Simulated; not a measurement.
A set of 12 reactions (ligand exchange), with CCSD(T)/CBS values in kJ/mol:

```tsv
reaction	ΔE
`C=C(F)B(S)Cl` + H₂S → `SB(S)Cl` + `C=CF`	-49.8
`N[B]([SiH3])[GeH3]` + `O[Si]O[SiH3]` → `[SiH3]O[Si]O[SiH3]` + `N[BH][GeH3]`	-106.2
`B[SiH](F)S` + CH₃OH → `B[SiH](F)OC` + H₂S	-37.4
`C[SiH2]OB[SiH3]` + `NC(O)(F)F` → `OC(F)(F)N[SiH3]` + `BO[SiH2]C`	-70.8
`BC1[SiH2][SiH2]1` + HCl → `BCl` + `C1[SiH2][SiH2]1`	-34.9
`[SiH3][Ge]([Cl])([Cl])[Cl]` + `C=N[SiH2]N` → `C=N[SiH2]N[SiH3]` + `[Cl][GeH]([Cl])[Cl]`	-25.1
`OC[SiH2]F` + `O[SiH2]S` → `O[SiH2]S[SiH2]F` + CH₃OH	-84.4
`C[SiH](F)CN` + `N[SiH](O)O` → `C[SiH](F)N[SiH](O)O` + CH₃NH₂	-87.6
`[SH][Al]([SH])[Cl]` + HBr → `[SH][Al]([SH])[Br]` + HCl	-0.4
`[CH3][AlH][Se]C` + `NC[SiH3]` → `[CH3][AlH][NH]C[SiH3]` + `C[SeH]`	26.0
`C=C(F)[SiH](O)O` + H–F → `C=C(F)[SiH](O)F` + H₂O	-40.9
`F[Si](F)(F)Br` + HCl → `F[Si](F)(Cl)Br` + H–F	50.9
```

Calculated with an electronic-structure code (gas phase, PBE0-D4/def2-TZVP geometries, no zero-point term in ΔE). CCSD(T)/CBS adds triple-zeta CCSD(T) − MP2 to the extrapolated MP2 energy (def2 sets, frozen cores). This one scheme is used for every species. Functionals use def2-TZVPP. B3LYP here is the variant with VWN-RPA as its local correlation; programs differ in this. For Br, Ge, Se outer-core shells are correlated without core-valence functions, which leaves a few kJ/mol of doubt a bond. Scalar relativity is left out up to krypton. Each species was taken in one conformer, which may not be the lowest. Close contacts that the SMILES don't draw, and that count in the energies: S···B 2.08 Å in `B[SiH](F)S`.

Give the mean, mean absolute and largest difference (level minus CCSD(T)/CBS, kJ/mol) for: B2PLYP, r2SCAN, PBE0, B3LYP, HF/def2-TZVPP, MP2/def2-TZVPP, CCSD/def2-TZVPP, CCSD(T)/def2-TZVPP, HF/def2-QZVPP, MP2/def2-QZVPP, SCS-MP2/def2-QZVPP, HF/CBS(def2), MP2/CBS(def2), CCSD/CBS(def2). (Estimate.)

The program gave:
| level | mean | mean absolute | largest |
| --- | --- | --- | --- |
| B2PLYP | -1.4 | 3.7 | -8.3 |
| r2SCAN | 3.3 | 4.6 | 23.4 |
| PBE0 | 5.6 | 7.4 | 28.2 |
| B3LYP | 0.0 | 5.2 | -12.1 |
| HF/def2-TZVPP | -12.1 | 16.0 | -69.6 |
| MP2/def2-TZVPP | -1.6 | 3.3 | -8.2 |
| CCSD/def2-TZVPP | -1.4 | 4.1 | -14.3 |
| CCSD(T)/def2-TZVPP | 0.3 | 2.2 | 5.2 |
| HF/def2-QZVPP | -12.9 | 17.0 | -71.9 |
| MP2/def2-QZVPP | -2.1 | 3.8 | -9.8 |
| SCS-MP2/def2-QZVPP | -4.2 | 4.8 | -11.9 |
| HF/CBS(def2) | -13.0 | 17.2 | -72.3 |
| MP2/CBS(def2) | -1.9 | 4.4 | -10.0 |
| CCSD/CBS(def2) | -1.7 | 2.4 | -11.9 |

The largest T1 diagnostic in the set is 0.014, for `O[Si]O[SiH3]` (customary mark 0.02).

CCSD(T)/CBS is a level of theory with its own doubt, and the functionals carry their triple-zeta basis error, so these figures describe this set and don't rank the functionals.

Wall-clock times of runs on species here (2 to 15 atoms): PBE0-D4/def2-TZVPP single point (43 runs), 0.15 to 7 s each on 2 to 4 threads, plus one NVIDIA H100 GPU for one of the runs; MP2/def2-QZVPP single point (34 runs), 4.5 to 44 s each on 2 to 4 threads, plus one NVIDIA H100 GPU for one of the runs; PBE0-D4/def2-TZVP relaxation (43 runs), 0.6 s to 1.9 min each on 2 to 4 threads, plus one NVIDIA H100 GPU for one of the runs; PBE0-D4/def2-TZVP vibrational analysis (38 runs), 0.8 s to 3.5 min each on 2 to 4 threads. They ran on various AMD EPYC, Arm Neoverse and Intel Xeon processors (where recorded). Some hosts and some GPUs were shared, and the program was a development build.
